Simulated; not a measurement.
## Isomers

Structures of C2H3BS, closed shell, relaxed at PBE0-D4/def2-TZVP (vibrations not checked; lower isomers may exist, and structures with a doubtful reference or unclear bonds are left out). Program: an electronic-structure code. Basis: def2-TZVPP. Cores are frozen in the correlated methods. B3LYP uses VWN-RPA correlation.

(1) Rank them by CCSD(T) energy, lowest first, and give each one's height above the lowest. Links in brackets join atoms within 1.22 times the sum of their covalent radii (1.1 for two metals). (Judge from chemistry; the value comes from the calculation.)
A.
C₂H₃BS ([SH][B]1[CH][CH]1)
```
7
angstrom
S -1.9739 0.9675 0.0085
B -0.3518 0.2497 0.0941
C 0.9646 0.1472 0.7445
C 0.7496 -0.6325 -0.3251
H -2.4040 0.2838 -1.0653
H 1.7469 0.3581 1.4599
H 1.2686 -1.3737 -0.9166
```
B.
C₂H₃BS ([CH2][CH][B][S])
```
7
angstrom
C -0.3288 0.8618 -0.1300
C -0.0582 -0.3203 0.4283
B 0.1250 -1.5777 -0.3846
S 0.3202 -2.9185 -1.2523
H -0.4305 0.9747 -1.2041
H -0.4579 1.7581 0.4677
H 0.0344 -0.3824 1.5106
```
C.
a complex of C₂HBS ([C][C][B][SH]) + H₂
```
7
angstrom
B -1.1064 0.0137 -0.1652
C -1.2100 -0.7962 0.9395
C -1.2548 -1.5434 1.9664
S -1.0124 1.0365 -1.5652
H 2.4029 0.2654 -0.0613
H 1.9076 -0.0912 0.3706
H 0.3326 1.1126 -1.4858
```
D.
C₂H₃BS ([CH3][B][C][S])
```
7
angstrom
B 0.1989 -0.2858 0.2354
C 0.7497 -1.3741 0.8911
S 1.3751 -2.6041 1.6356
C -0.4361 0.8695 -0.5187
H 0.2796 1.4958 -1.0568
H -1.0892 1.4945 0.0951
H -1.0780 0.4041 -1.2817
```

(2) Do PBE-D4, r2SCAN-D4, PBE0-D4, B3LYP-D4, wB97M-V, HF, MP2 give the same order? (A judgement: the text doesn't fix the answer.)

The T1 diagnostic stays at or below 0.018. The restricted Hartree–Fock reference is unstable towards an unrestricted one at one or more of these structures.

For scale, one of the runs: CCSD(T)/def2-TZVPP, 177 basis functions, launched by `dft run in.yaml --threads 2 --pin off --events-out ev --progress --plain --max-ram 4352MiB`. The run took 51 s on 2 CPU threads of an Intel Xeon 6975P-C (shared host), with 1.7 GiB of host memory at its peak.

## Answers

(1) Computed: B (0.0 kJ/mol), A (104.6 kJ/mol), D (273.2 kJ/mol), C (441.7 kJ/mol). Heights count from the lowest.

(2) Computed: All do.
